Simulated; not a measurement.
Isoelectronic series with 72 electrons, all held in the configuration [Xe] 4f14 5d4, which need not be the ground one along the series. Calculated with a radial shooting solver on a logarithmic mesh with Libxc functionals: scalar-relativistic Kohn-Sham, PBEsol, spin-polarised, spherical densities, point nucleus; open shells are filled with parallel spins first (spin-orbit coupling, left out, can overturn this in heavy ions). Total energies (hartree) and mean radii <r> (bohr):

| ion | E (hartree) | 5d up | 5p down | 5p up | 5s down |
|---|---|---|---|---|---|
| Cm24+ | -31003.4458 | 0.7111 | 0.6490 | 0.6502 | 0.5889 |
| Es27+ | -33534.3145 | 0.6642 | 0.6104 | 0.6114 | 0.5530 |
| No30+ | -36205.7233 | 0.6235 | 0.5761 | 0.5769 | 0.5204 |
| Db33+ | -39027.2062 | 0.5878 | 0.5453 | 0.5461 | 0.4908 |
| Hs36+ | -42010.4043 | 0.5561 | 0.5176 | 0.5183 | 0.4636 |
| Rg39+ | -45169.8196 | 0.5277 | 0.4925 | 0.4931 | 0.4384 |
| Fl42+ | -48523.9727 | 0.5022 | 0.4696 | 0.4701 | 0.4149 |
| Ts45+ | -52097.2630 | 0.4791 | 0.4485 | 0.4490 | 0.3928 |

Cost: 8 timed runs behind this took 0.26 to 0.4 s of wall time each (median 0.33 s), on one thread (processor not recorded).
